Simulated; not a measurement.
Effect of the nuclear size on neutral hassium, [Rn] 5f14 6d6 7s2. Method: Dirac Kohn-Sham, BLYP, spin-unpolarised, spherical densities, finite nucleus; open shells fill j = l - 1/2 first; Fermi nuclear charge, rms radius 5.97 fm; computed with a radial shooting solver on a logarithmic mesh with Libxc functionals. The rms radius is varied about that value; shifts are against it.

| rms radius (fm) | total energy shift (eV) | density at nucleus (e/bohr^3) | 1s1/2 shift (meV) | 2s1/2 shift (meV) | 6s1/2 shift (meV) | 6p1/2 shift (meV) | 7s1/2 shift (meV) | 6d5/2 shift (meV) | 7p1/2 (empty) shift (meV) |
|---|---|---|---|---|---|---|---|---|---|
| 5.2804 | -385 | 2.728e+07 | -140000 | -28400 | -124 | -11.2 | -11.0 | 5.03 | 0.921 |
| 5.4773 | -276 | 2.645e+07 | -100000 | -20300 | -88.9 | -8.00 | -7.89 | 3.60 | 0.658 |
| 5.9666 | 0 | 2.461e+07 | 0.000 | 0.000 | 0.000 | 0.000 | 0.000 | 0.000 | 0.000 |
| 6.3664 | 228 | 2.33e+07 | 82800 | 16800 | 73.5 | 6.65 | 6.51 | -2.98 | -0.542 |
| 7.2017 | 711 | 2.099e+07 | 259000 | 52300 | 229 | 20.9 | 20.3 | -9.30 | -1.69 |

Slopes of the eigenvalues against <r^2> in GHz/fm^2, as finite differences over the two radii next to the reference (eigenvalue slopes, not the field-shift constants of lines): 1s1/2 4200000, 2s1/2 852000, 6s1/2 3730, 6p1/2 336, 7s1/2 331, 6d5/2 -151, 7p1/2 (empty) -27.6.

Time and hardware: 5 timed runs behind this needed 0.25 s of wall time each, on one thread (processor not recorded).
